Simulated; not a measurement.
Reactions of `BO[SiH](C)Br`.

Isolated molecules relaxed with PBE0-D4/def2-TZVP; ΔE leaves out vibrations. CBS: MP2 limit from def2 TZ/QZ plus the TZ coupled-cluster correction, frozen cores. This one scheme is used for every species, atoms too. DFT in def2-TZVPP. No spin–orbit coupling; open shells (•) take unrestricted orbitals. Spin–orbit coupling would lower the free atoms: a little for B, C, O, Si; clearly for Br. Bonds to Br, Ge, Se are less sure, by a few kJ/mol each and by 10 to 20 or more in all where they break to atoms, as the def2 sets lack core-valence functions. Scalar relativity is left out up to krypton. One conformer a species, not always the lowest.

| reaction | CCSD(T)/CBS(def2) (kJ/mol) |
| --- | --- |
| `BO[SiH](C)Br` → B• + Br• + C• + 6 H• + O• + Si• | ? |
| `BO[SiH](C)Br` + `[CH3][Ge][F]` → `BO[SiH](C)F` + `[CH3][Ge][Br]` | -75 |
| `BO[SiH](C)Br` + CH₄ → `BO[SiH](C)C` + HBr | 109 |
| `BO[SiH](C)Br` + H₂ → `BO[SiH2]Br` + CH₄ | -10 |
| `BO[SiH](C)Br` → `C[Si]Br` + `BO` | 286 |
| `BO[SiH](C)Br` + `OC[SiH](F)F` → `BOC[SiH](F)F` + `C[SiH](O)Br` | -14 |
| `BO[SiH](C)Br` + `O[Si](O)(O)F` → `C[SiH](F)Br` + `BO[Si](O)(O)O` | 7 |
| `BO[SiH](C)Br` + `C[Se][SiH2]O` → `CO[SiH2][Se]C` + `BO[SiH2]Br` | ? |
| `BO[SiH](C)Br` + `N#CN` → `C[SiH](N)Br` + `BOC#N` | ? |
| `BO[SiH](C)Br` + `N=C([SiH3])S` → `BSC(=N)[SiH3]` + `C[SiH](O)Br` | 38 |

Task: Fill in the missing values. (An estimate is asked.)

Result: Computed: `BO[SiH](C)Br` → B• + Br• + C• + 6 H• + O• + Si•: +4094.5 kJ/mol; `BO[SiH](C)Br` + `C[Se][SiH2]O` → `CO[SiH2][Se]C` + `BO[SiH2]Br`: +108.6 kJ/mol; `BO[SiH](C)Br` + `N#CN` → `C[SiH](N)Br` + `BOC#N`: +93.6 kJ/mol.

Largest T1 diagnostic: 0.016, for `BOC#N`.

Wall times of runs on species here (2 to 14 atoms): PBE0-D4/def2-TZVPP single point (24 runs), 0.05 to 3.7 s each on 2 to 4 threads, plus one NVIDIA H100 GPU for one of the runs; CCSD(T)/def2-TZVPP single point (24 runs), 0.1 s to 4.8 min each on 2 to 4 threads, plus one NVIDIA H100 GPU for 2 of the runs. They ran on various AMD EPYC, Arm Neoverse and Intel Xeon processors (where recorded). Some hosts and some GPUs were shared with other jobs. The program was a development build.
